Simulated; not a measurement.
`[CH3][Hf]([CH3])([F])[F]` + H–F → `[CH3][Hf]([F])([F])[F]` + CH₄ at 600 K and 1 bar (ligand exchange at the Hf–C bond).

Computed with an electronic-structure code on PBE0-D4/def2-TZVP structures; ΔE is electronic, products minus reactants. CCSD(T)/CBS adds triple-zeta CCSD(T) − MP2 to the extrapolated MP2 energy (def2 sets, frozen cores). This one scheme is used for every species. Elements past krypton have def2 core potentials. For Hf outer-core shells are correlated without core-valence functions, which leaves a few kJ/mol of doubt a bond.

```
                   species  CCSD(T)/CBS energy (Eh)  H − E (kJ/mol)  S (J/(mol·K))
`[CH3][Hf]([CH3])([F])[F]`               -327.37146           263.2          519.5
                       H–F               -100.39570            42.3          194.0
  `[CH3][Hf]([F])([F])[F]`               -387.39130           166.5          453.3
                       CH₄                -40.46206           140.4          215.7
```

H − E and S are ideal-gas, rigid-rotor, harmonic terms from PBE0-D4/def2-TZVP. 1 Eh = 2625.50 kJ/mol, R = 8.31446 J/(mol·K).

By hand: ΔE, ΔH, ΔS and ΔG.

ΔE = (-387.39130) + (-40.46206) − (-327.37146) − (-100.39570) = -0.08620 Eh = -226.3 kJ/mol. Δ(H − E) = 166.5 + 140.4 − 263.2 − 42.3 = 1.4, so ΔH = -224.9 kJ/mol. ΔS = 453.3 + 215.7 − 519.5 − 194.0 = -44.5 J/(mol·K). ΔG = -224.9 − 600 × (-44.5)/1000 = -198.2 kJ/mol.

By hand: the equilibrium constant, and the temperature at which ΔG would vanish if ΔH and ΔS stayed fixed.

log₁₀ K = −ΔG/(RT ln 10) = 17.3. ΔG = 0 at ΔH/ΔS = 5054 K, far beyond where these terms or the molecules hold.

ΔH outweighs TΔS. A doubt of 5 kJ/mol in ΔE shifts log₁₀ K by 0.4 here. Modes under 60 cm⁻¹, often nearly free rotors, make the harmonic entropy too high. These are equilibria of isolated gas molecules and say nothing of rates. Largest T1 diagnostic: 0.016 (customary marks: 0.02 for closed shells, 0.045 for open ones).

Wall-clock times of runs on species here (2 to 11 atoms): PBE0-D4/def2-TZVP relaxation (4 runs), 0.76 to 98 s each; PBE0-D4/def2-TZVP vibrational analysis (4 runs), 1.2 s to 2.1 min each. They ran on 2 to 4 threads of Arm Neoverse V2 (where recorded). Some hosts were shared with other jobs. The program was a development build.
